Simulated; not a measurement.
Reactions of F₃H₃SSi₂, SMILES `F[SiH2]S[SiH](F)F`.

Gas-phase electronic energies from the program, PBE0-D4/def2-TZVP geometries. CCSD(T)/CBS adds triple-zeta CCSD(T) − MP2 to the extrapolated MP2 energy (def2 sets, frozen cores). This one scheme is used for every species. DFT in def2-TZVPP. B3LYP here is the variant with VWN-RPA as its local correlation; programs differ in this. Each species was taken in one conformer, which may not be the lowest.

| reaction | CCSD(T)/CBS(def2) (kJ/mol) |
| --- | --- |
| `F[SiH2]S[SiH](F)F` + H₂O → `O[SiH2]S[SiH](F)F` + H–F | 38 |
| `F[SiH2]S[SiH](F)F` + `[AlH2][O]C[SiH3]` → `F[SiH](F)C[O][AlH2]` + `F[SiH2]S[SiH3]` | -3 |
| `F[SiH2]S[SiH](F)F` + `BCS` → `BCS[SiH2]F` + `F[SiH](F)S` | 0 |
| `F[SiH2]S[SiH](F)F` + `CC#C[SiH2]Cl` → `F[SiH2]C#C[SiH2]Cl` + `CS[SiH](F)F` | ? |

(1) Fill in the missing values. (Best estimate.)

Largest T1 diagnostic: 0.013, for `[AlH2][O]C[SiH3]`.

Results:

(1) Computed: `F[SiH2]S[SiH](F)F` + `CC#C[SiH2]Cl` → `F[SiH2]C#C[SiH2]Cl` + `CS[SiH](F)F`: +69.3 kJ/mol.

Wall-clock times of runs on species here: PBE0-D4/def2-TZVP vibrational analysis (10 runs), 0.8 s to 8.5 min each. They ran on 2 to 4 threads of various AMD EPYC, Arm Neoverse and Intel Xeon processors (where recorded). Some shared hosts; development build.
